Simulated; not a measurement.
`F/C=C(\F)C(F)F` + H₂ → `F/C=C/C(F)F` + H–F at 500 K and 1 bar (hydrogenolysis of a C–F bond).

Computed with an electronic-structure code on PBE0-D4/def2-TZVP structures; ΔE is electronic, products minus reactants. CCSD(T)/CBS adds triple-zeta CCSD(T) − MP2 to the extrapolated MP2 energy (def2 sets, frozen cores). This one scheme is used for every species. Double bonds are as drawn, so ΔE can hold a change between cis and trans. Each species was taken in one conformer, which may not be the lowest.

```
         species  CCSD(T)/CBS energy (Eh)  H − E (kJ/mol)  S (J/(mol·K))
`F/C=C(\F)C(F)F`               -514.47128           176.4          401.0
              H₂                 -1.17544            41.0          145.5
   `F/C=C/C(F)F`               -415.29931           192.3          377.0
             H–F               -100.39570            39.4          188.7
```

H − E and S are ideal-gas, rigid-rotor, harmonic terms from PBE0-D4/def2-TZVP, for one conformer and one mirror image of each species. For small species the MP2-based limit differs from directly extrapolated CCSD(T) by up to some mEh (0.8 for H₂); such offsets cancel only in part. 1 Eh = 2625.50 kJ/mol, R = 8.31446 J/(mol·K).

**Question.** By hand: ΔE, ΔH, ΔS and ΔG.

**Answer.** ΔE = (-415.29931) + (-100.39570) − (-514.47128) − (-1.17544) = -0.04829 Eh = -126.8 kJ/mol. Δ(H − E) = 192.3 + 39.4 − 176.4 − 41.0 = 14.3, so ΔH = -112.5 kJ/mol. ΔS = 377.0 + 188.7 − 401.0 − 145.5 = 19.2 J/(mol·K). ΔG = -112.5 − 500 × (19.2)/1000 = -122.1 kJ/mol.

**Question.** By hand: the equilibrium constant, and the temperature at which ΔG would vanish if ΔH and ΔS stayed fixed.

**Answer.** log₁₀ K = −ΔG/(RT ln 10) = 12.8. ΔH and −TΔS have one sign here, so there is no such temperature.

ΔH outweighs TΔS. A doubt of 5 kJ/mol in ΔE shifts log₁₀ K by 0.5 here. Other conformers and mirror images would add mixing entropy, several J/(mol·K) or more a flexible species. These are equilibria of isolated gas molecules and say nothing of rates. Largest T1 diagnostic: 0.012 (customary marks: 0.02 for closed shells, 0.045 for open ones).

Wall-clock times of runs on species here (2 to 9 atoms): PBE0-D4/def2-TZVP relaxation (4 runs), 0.15 to 31 s each; PBE0-D4/def2-TZVP vibrational analysis (4 runs), 0.15 s to 2.4 min each. They ran on 2 to 4 threads of Arm Neoverse V1 or Arm Neoverse V2 (where recorded). Some hosts were shared with other jobs. The program was a development build.
